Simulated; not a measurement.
Reactions of C₂H₆BClO, SMILES `COBCCl`.

Computed with an electronic-structure code on PBE0-D4/def2-TZVP structures; ΔE is electronic, products minus reactants. CCSD(T)/CBS adds triple-zeta CCSD(T) − MP2 to the extrapolated MP2 energy (def2 sets, frozen cores). def2 core potentials past Kr. For In, Sn outer-core shells are correlated without core-valence functions, which leaves a few kJ/mol of doubt a bond. Each species was taken in one conformer, which may not be the lowest. Close contacts that the SMILES don't draw, and that count in the energies: Cl···B 2.18 Å in `[AlH2][BH]CCl`; Cl···Al 2.50 Å in `[CH3][Al]([CH3])[CH2]Cl`.

```
                                                             reaction  CCSD/CBS(def2) (eV)  MP2/CBS(def2) (eV)  CCSD(T)/CBS(def2) (eV)
                  `COBCCl` + `O[BH][AlH2]` → `[AlH2][BH]CCl` + `COBO`                -0.03               -0.12                   -0.06
`COBCCl` + `[CH3][Al]([CH3])[F]` → `COBF` + `[CH3][Al]([CH3])[CH2]Cl`                 0.50                0.50                    0.48
                    `COBCCl` + `O[SiH](O)S` → `OBCCl` + `CO[SiH](O)S`                -0.07               -0.09                   -0.08
           `COBCCl` + `C[NH][SnH2][OH]` → `C[NH][SnH2][O]C` + `OBCCl`                -0.03               -0.05                   -0.04
          `COBCCl` + methacrylic acid → methyl methacrylate + `OBCCl`                -0.20               -0.24                   -0.22
              `COBCCl` + `C[O][InH][Cl]` → `ClBCCl` + `C[O][InH][O]C`                 1.64                1.57                    1.60
```

Largest T1 diagnostic: 0.017, for `C[O][InH][O]C`.

Wall times of runs on species here (7 to 15 atoms): PBE0-D4/def2-TZVP relaxation (17 runs), 6 s to 3.3 min each on 2 to 4 threads, plus one NVIDIA H100 GPU for 2 of the runs; PBE0-D4/def2-TZVP vibrational analysis (11 runs), 17 s to 3.9 min each on 2 to 4 threads. They ran on various AMD EPYC, Arm Neoverse and Intel Xeon processors (where recorded). Some hosts and some GPUs were shared with other jobs. The program was a development build.
